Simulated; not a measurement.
Reactions of AlH3Se (`[AlH2][SeH]`).

Gas-phase electronic energies from the program, PBE0-D4/def2-TZVP geometries. CBS: MP2 limit from def2 TZ/QZ plus the TZ coupled-cluster correction, frozen cores. This one scheme is used for every species. Functionals use def2-TZVPP. For Ga, Se outer-core shells are correlated without core-valence functions, which leaves a few kJ/mol of doubt a bond. Scalar relativity is left out up to krypton. Each species was taken in one conformer, which may not be the lowest. Close contacts that the SMILES don't draw, and that count in the energies: Al···F 2.01 Å in `CB(F)[NH][AlH2]`.

| reaction | B2PLYP (kJ/mol) | CCSD(T)/CBS(def2) (kJ/mol) |
| --- | --- | --- |
| `[AlH2][SeH]` + `NCF` → `FC[NH][AlH2]` + H₂Se | 34 | 37 |
| `[AlH2][SeH]` + `[F][GaH][F]` → `[F][Ga]([F])[SeH]` + `[AlH3]` | 36 | 38 |
| `[AlH2][SeH]` + `C=C=C=N` → `C=C=C=[N][AlH2]` + H₂Se | 5 | 16 |
| `[AlH2][SeH]` + `[NH2][AlH2]` → `[AlH2][NH][AlH2]` + H₂Se | 28 | 31 |
| `[AlH2][SeH]` + `O[SiH2][SiH3]` → `O[SiH]([SiH3])[SeH]` + `[AlH3]` | 59 | 56 |
| `[AlH2][SeH]` + `N[SiH2][SiH3]` → `N[SiH]([SiH3])[SeH]` + `[AlH3]` | 64 | 61 |
| `[AlH2][SeH]` + `CB(N)F` → `CB(F)[NH][AlH2]` + H₂Se | 38 | 35 |
| `[AlH2][SeH]` + `O[SiH](O)O` → `O[Si](O)(O)[SeH]` + `[AlH3]` | 72 | 69 |
| `[AlH2][SeH]` + `C[SiH](N)Cl` → `C[SiH](Cl)[NH][AlH2]` + H₂Se | 21 | 23 |
| `[AlH2][SeH]` + `B1O[SiH2]1` → `[SeH][SiH]1BO1` + `[AlH3]` | 63 | 62 |

Largest T1 diagnostic: 0.017, for `B1O[SiH2]1`.

Wall times of runs on species here (3 to 12 atoms): PBE0-D4/def2-TZVPP single point (23 runs), 0.35 to 7.5 s each on 2 to 4 threads; PBE0-D4/def2-TZVP vibrational analysis (20 runs), 4.5 s to 3.9 min each on 2 to 4 threads, plus one NVIDIA H100 GPU for one of the runs. They ran on various AMD EPYC, Arm Neoverse and Intel Xeon processors (where recorded). Some hosts and some GPUs were shared, and the program was a development build.
